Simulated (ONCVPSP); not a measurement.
**Logarithmic derivatives: Pd, ONCV**

| Property | Result |
| --- | --- |
| Element | palladium (Pd) |
| Generator | ONCVPSP 4.0.1 |
| Type | optimised norm-conserving Vanderbilt (ONCV) |
| Functional | PBE |
| Relativity | fully relativistic |
| Frozen core | [Ar] 3d10 |
| Valence charge | 18 |
| Reference configuration | 4s2 4p6 4d10 |
| Partial waves | 4s: rc 1.00 bohr, ncon 4, nbas 8, qcut 6.7 1/bohr, 2 projectors, debl 1.5 Ha; 4p: rc 0.95 bohr, ncon 4, nbas 7, qcut 9.5 1/bohr, 2 projectors, debl 3.8 Ha; 4d: rc 1.65 bohr, ncon 3, nbas 8, qcut 10.4 1/bohr, 2 projectors, debl 2.5 Ha; f scattering state at 0.21 Ha: rc 1.35 bohr, ncon 4, nbas 7, qcut 7.2 1/bohr, 2 projectors, debl 2.5 Ha |
| Local potential | polynomial inside 0.95 bohr (lpopt 5, dvloc0 0 Ha) |
| Core correction | Teter function, fcfact 5.75, rcfact 1.45 |

Open shells are filled in proportion to 2j + 1.

In the s channel the program set the typed energies aside and used -3.134, 0.250 Ha.

The phase is arctan(r·R′/R) of the radial function R(r), unwrapped; energies in Ha, scanned from -5 to 5 Ha. A pole is an energy at which the radial function vanishes at the test radius. The pseudo phase is shifted by a multiple of π to meet the all-electron one at the reference energy, and phase errors are pseudo minus all-electron; the curves can meet again beyond the range given. Levels narrower than the energy grid can be missing from the lists of poles.

```tsv
channel	radius (bohr)	reference energy (Ha)	poles, all-electron	poles, pseudo	unbroken range about the reference energy with phases within 0.05 rad	phase error 1 Ha above the reference energy (rad)
s	1.01	-3.13	2.70	2.70	the whole range	-0.000
p3/2	0.97	-1.83	none	none	the whole range	-0.000
p1/2	0.97	-1.99	none	none	the whole range	-0.000
d5/2	1.68	-0.14	0.89	0.89	the whole range	+0.000
d3/2	1.68	-0.16	0.85	0.85	the whole range	+0.000
f7/2	1.37	0.21	4.61	4.60	the whole range	-0.000
f5/2	1.37	0.21	4.60	4.59	the whole range	-0.000
```

Phases in the d5/2 channel:

```
E (Ha)  all-electron  pseudo
 -4.96         1.331   1.331
 -4.48         1.314   1.314
 -4.00         1.292   1.292
 -3.52         1.265   1.265
 -3.04         1.229   1.229
 -2.56         1.177   1.177
 -2.08         1.096   1.096
 -1.60         0.949   0.949
 -1.12         0.608   0.608
 -0.64        -0.271  -0.271
 -0.16        -1.083  -1.083
  0.32        -1.397  -1.397
  0.80        -1.549  -1.549
  1.28        -1.652  -1.652
  1.76        -1.742  -1.742
  2.24        -1.845  -1.845
  2.72        -1.991  -1.991
  3.20        -2.261  -2.261
  3.68        -2.857  -2.857
  4.16        -3.691  -3.691
  4.64        -4.144  -4.144
```

The ONCVPSP run behind this needed 5.3 s (wall time) on one thread (processor not recorded).
